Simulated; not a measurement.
Reactions of CH5FN2OSi (`N=C[Si](N)(O)F`).

Program: an electronic-structure code. Geometries: PBE0-D4/def2-TZVP. ΔE: electronic, gas phase. CBS: MP2 limit from def2 TZ/QZ plus the TZ coupled-cluster correction, frozen cores. This one scheme is used for every species, atoms too. For atomizations the MP2-based limit and the directly extrapolated one differ by several kJ/mol either way, and by 10 to 25 for some Ge, Se and Sn compounds, so smaller differences from it don't rank the levels. DFT in def2-TZVPP. B3LYP here is the variant with VWN-RPA as its local correlation; programs differ in this. Open shells (•) are unrestricted, without spin–orbit coupling. Spin–orbit coupling would lower the free atoms: a little for C, F, O, Si. For Ga, Ge outer-core shells are correlated without core-valence functions, so the limit isn't a true one: a few kJ/mol of doubt a bond, and 10 to 20 or more in all where bonds break to atoms. Scalar relativity is left out up to krypton. Each species was taken in one conformer, which may not be the lowest.

```csv
reaction,MP2/CBS(def2) (kJ/mol),PBE-D4 (kJ/mol),ωB97X-V (kJ/mol),B3LYP-D4 (kJ/mol),CCSD(T)/CBS(def2) (kJ/mol)
`N=C[Si](N)(O)F` + `[OH][GeH2][SiH2][SiH3]` → `N=C[Si](O)(F)[SiH3]` + `N[SiH2][GeH2][OH]`,51,50,48,48,52
`N=C[Si](N)(O)F` + HCl → `N[Si](O)(F)Cl` + `C=N`,-107,-96,-102,-101,-102
`N=C[Si](N)(O)F` + `C[SiH](F)CF` → `N[Si](O)(F)CF` + `C[SiH](F)C=N`,8,6,7,6,7
`N=C[Si](N)(O)F` + H₂ → `N=C[SiH](N)F` + H₂O,108,98,103,104,103
`N=C[Si](N)(O)F` + `N[SiH2]F` → `N[Si](N)(O)F` + `N=C[SiH2]F`,11,10,10,9,9
`N=C[Si](N)(O)F` → `N[Si]F` + `N=CO`,271,223,251,237,258
`N=C[Si](N)(O)F` + `BSB` → `BS[Si](N)(O)F` + `BC=N`,19,18,19,16,19
`N=C[Si](N)(O)F` + `COB(N)S` → `N=C[Si](N)(O)S` + `COB(N)F`,8,1,4,3,7
`N=C[Si](N)(O)F` → C• + F• + 5 H• + 2 N• + O• + Si•,4533,4512,4421,4408,4419
`N=C[Si](N)(O)F` + `[CH3][Ga]([F])[SiH3]` → `C[Si](N)(O)F` + `N=[CH][Ga]([F])[SiH3]`,9,4,6,4,7
```

Largest T1 diagnostic: 0.015, for `N=[CH][Ga]([F])[SiH3]`.

Wall times of runs on species here (2 to 12 atoms): PBE-D4/def2-TZVPP single point (27 runs), 0.1 to 3.9 s each on 2 to 4 threads, plus one NVIDIA H100 GPU for 2 of the runs; PBE0-D4/def2-TZVP vibrational analysis (21 runs), 0.15 s to 3.4 min each on 2 to 4 threads. They ran on various AMD EPYC, Arm Neoverse and Intel Xeon processors (where recorded). Some hosts and some GPUs were shared, so the times are rough. The program was a development build.
